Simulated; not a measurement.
Consider the redistribution: `C[O][Mg][Cl]` + `N[SiH](O)F` → `[OH][Mg][Cl]` + `CO[SiH](N)F`.

Calculated with an electronic-structure code (gas phase, PBE0-D4/def2-TZVP geometries, no zero-point term in ΔE). CBS: MP2 limit from def2 TZ/QZ plus the TZ coupled-cluster correction, frozen cores. This one scheme is used for every species. DFT in def2-TZVPP. B3LYP here is the variant with VWN-RPA as its local correlation; programs differ in this. HSE06 is defined as in plane-wave codes. For Mg outer-core shells are correlated without core-valence functions, which leaves a few kJ/mol of doubt a bond. Each species was taken in one conformer, which may not be the lowest.

```
      level  ΔE (kJ/mol)  difference from CCSD(T)/CBS
     B97M-V          0.5                          1.4
    PBE0-D4          0.1                          1.0
   B3LYP-D4         -1.8                         -0.9
 r2SCANh-D4         -0.4                          0.5
    ωB97X-V         -2.8                         -1.9
    ωB97M-V         -2.5                         -1.6
     r2SCAN          0.3                          1.2
    r2SCANh          0.2                          1.1
      HSE06          1.9                          2.8
      BHLYP          0.1                          1.0
CCSD(T)/CBS         -0.9                            0
```

Largest T1 diagnostic among the species: 0.011.

At CCSD(T), def2-SVP lies +4.2 kJ/mol from the extrapolated value and def2-TZVPP +0.4 kJ/mol. Leaving LDA and LC-ωPBE aside and taking each functional with its dispersion term where it has one, the values, not all of them listed here, spread over 3.3 kJ/mol, from ωB97X-V to PBE-D4.

CCSD(T)/CBS has its own doubt, a few kJ/mol and more with outer-core shells, so smaller differences from it don't rank the levels.

Wall times of runs on species here (4 to 11 atoms): LC-wPBE/def2-TZVPP single point (3 runs), 0.75 to 2 s each; B3LYP-D4/def2-TZVPP single point (4 runs), 0.85 to 3.1 s each; B97M-V/def2-TZVPP single point (4 runs), 2.1 to 8.1 s each; PBE0-D4/def2-TZVP vibrational analysis (4 runs), 8.5 to 87 s each. They ran on 2 to 4 threads of various AMD EPYC, Arm Neoverse and Intel Xeon processors (where recorded). Some hosts were shared, so the times are rough. The program was a development build.
